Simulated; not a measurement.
Values are calculated unless marked as measured or tabulated.
Problem. The mean radii <r> (bohr) of the occupied orbitals of an atom or ion are listed with their occupations. Code: a radial shooting solver on a logarithmic mesh with Libxc functionals. Model: scalar-relativistic Kohn-Sham, PBEsol, spin-unpolarised, spherical densities, point nucleus.

orbital  occ.      <r>
1s          2  0.01196
2s          2  0.05022
2p          6  0.04812
3s          2   0.1299
3p          6   0.1364
3d         10   0.1247
4s          2   0.2790
4p          6   0.3048
4d         10   0.3150
4f         14   0.3047
5s          2   0.5655
5p          6   0.6422
5d         10   0.7398
6s          2    1.220
6p          6    1.504
5f         10    1.023

Name the element and its charge.

Solution. Z = 100, fermium, charge +4: Fm4+ in [Rn] 5f10. The 1s radius gives Z: for a bare nucleus <r> = (2 gamma + 1)/(2Z) with gamma = sqrt(1 - (Z/c)^2), 0.01184 bohr for Z = 100, and screening makes it slightly larger (0.01196 here). The occupations add up to 96, and the charge is Z minus that.

Timing: the calculation behind this took 0.21 s (wall time) on one thread (processor not recorded).
